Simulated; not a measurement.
Polarisability of neutral polonium, [Hg] 6p4, at imaginary frequency. All-electron calculation, non-relativistic Kohn-Sham, LDA (Slater exchange, Perdew-Wang correlation), spin-polarised, spherical densities, point nucleus; open shells are filled with parallel spins first (spin-orbit coupling, left out, can overturn this in heavy ions); relativity is left out, which matters for an element this heavy. Program: a radial shooting solver on a logarithmic mesh with Libxc functionals. Response by self-consistent Sternheimer equations with the Hartree and adiabatic LDA kernel.

| w (hartree) | alpha1(iw) (bohr^3) |
|---|---|
| 0.00266 | 48.56 |
| 0.0143 | 48.45 |
| 0.0360 | 47.86 |
| 0.0697 | 46.08 |
| 0.118 | 42.24 |
| 0.186 | 35.95 |
| 0.280 | 27.94 |
| 0.413 | 19.78 |
| 0.605 | 12.92 |
| 0.892 | 7.934 |
| 1.35 | 4.659 |
| 2.12 | 2.577 |
| 3.59 | 1.243 |
| 6.94 | 0.4565 |
| 17.5 | 0.1072 |

Static values: alpha1 = 48.56 bohr^3 (7.196 angstrom^3; uncoupled 79.77). The dipole shielding factor is 1.000, as the force sum rule N/Z = 1.000 demands. Recommended static value: 44 bohr^3 (Schwerdtfeger and Nagle, 2023 table).

The calculation behind this took 2.1 s of wall time on one thread (processor not recorded).
